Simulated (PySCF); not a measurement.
**Telling isomers of C8H8ClP apart by NMR**

[PySCF 2.14.0 with density-fitted response routines: GIAO PBE0/pcSseg-1 shieldings; structure optimised with PBE0-D3(BJ)/def2-SVP; one conformer; isolated molecule; rapidly exchanging positions averaged; non-relativistic]

δ = σ(ref) − σ, references computed at the same level: 1H, 13C against TMS. Splittings of carbon signals by F and P are missing where no couplings were computed. Where no couplings were computed, multiplicities follow the n + 1 count of equivalent neighbours, and m marks all less simple cases (inequivalent or close neighbours, rings, F or P nearby). Shifts are as computed. Against solution values, carbons near 30 ppm lie about +2 ppm off and those near 130 ppm about +5 ppm; carbons on Cl a further +5 ppm (rms about the fit 1.9 ppm; single classes can miss by 10 ppm). Of 1328 compounds with measured shifts, 309 miss one by over three times the rms of a fit or turn the order of signals round; such compounds aren't used in these exercises. Signals without a measured value on file couldn't be tested in this way; 1H shifts scatter by 0.2 ppm about their fit, and single ones miss by 0.5 ppm. Carbons bonded to Cl come out too deshielded.

(1) Tabulate the signals of `Clc1ccc(C2CC2)pc1`, `Clc1cc(C2CC2)ccp1`, `Clc1pcccc1C1CC1` and their relative energies.

(2) What is the quickest way to tell Clc1cc(C2CC2)ccp1 from Clc1pcccc1C1CC1?

(3) What is the quickest way to tell Clc1ccc(C2CC2)pc1 from Clc1cc(C2CC2)ccp1?

(4) What is the quickest way to tell Clc1ccc(C2CC2)pc1 from Clc1pcccc1C1CC1?

Answers

(1) 
| SMILES | carbon types | δC | δH | E rel. (kcal/mol) |
| --- | --- | --- | --- | --- |
| Clc1ccc(C2CC2)pc1 | 2×C 4×CH 2×CH2 | 188.3, 161.5, 146.8, 140.0, 135.7, 24.4, 22.3 | 8.69 (m, 1H), 7.71 (m, 1H), 7.37 (m, 1H), 1.71 (m, 1H), 1.42 (m, 2H), 0.95 (m, 2H) | 0.0 |
| Clc1cc(C2CC2)ccp1 | 2×C 4×CH 2×CH2 | 183.4, 165.7, 155.0, 137.3, 133.9, 19.4, 15.6 | 8.69 (m, 1H), 7.71 (m, 1H), 7.04 (m, 1H), 1.61 (m, 1H), 1.21 (m, 2H), 0.77 (m, 2H) | 0.7 |
| Clc1pcccc1C1CC1 | 2×C 4×CH 2×CH2 | 185.3, 163.6, 153.2, 136.8, 136.7, 19.6, 8.5 | 8.65 (m, 1H), 7.72 (m, 1H), 7.43 (m, 1H), 2.08 (m, 1H), 1.04 (m, 2H), 0.62 (m, 2H) | 2.1 |

Energies are electronic energies at PBE0/pcSseg-1 on these geometries, without zero-point or thermal terms, each for the one conformer computed, which needn't be the lowest.

(2) Both give the same number of carbon signals, with the same numbers of each carbon type, so the positions decide. The first has a three-membered-ring carbon (CH2) at 15.6 ppm, the second a three-membered-ring carbon (CH2) at 8.5 ppm. Their most deshielded carbons lie at 183.4 and 185.3 ppm.

(3) Both give the same number of carbon signals, with the same numbers of each carbon type, so the positions decide. The first has an aromatic carbon bearing chlorine (C) at 146.8 ppm, the second a substituted aromatic carbon (C) at 155.0 ppm. Their most deshielded carbons lie at 188.3 and 183.4 ppm.

(4) Both give the same number of carbon signals, with the same numbers of each carbon type, so the positions decide. The first has a three-membered-ring carbon (CH2) at 22.3 ppm, the second a three-membered-ring carbon (CH2) at 8.5 ppm. Their most deshielded carbons lie at 188.3 and 185.3 ppm.

Run times: 3 timed runs behind this (PBE0/pcSseg-1 NMR shielding; inputs of 18 atoms) needed 41 to 89 s of wall time each, on one thread of Arm Neoverse V2 or Intel Xeon Platinum 8488C. The hosts were shared, so the times are rough.
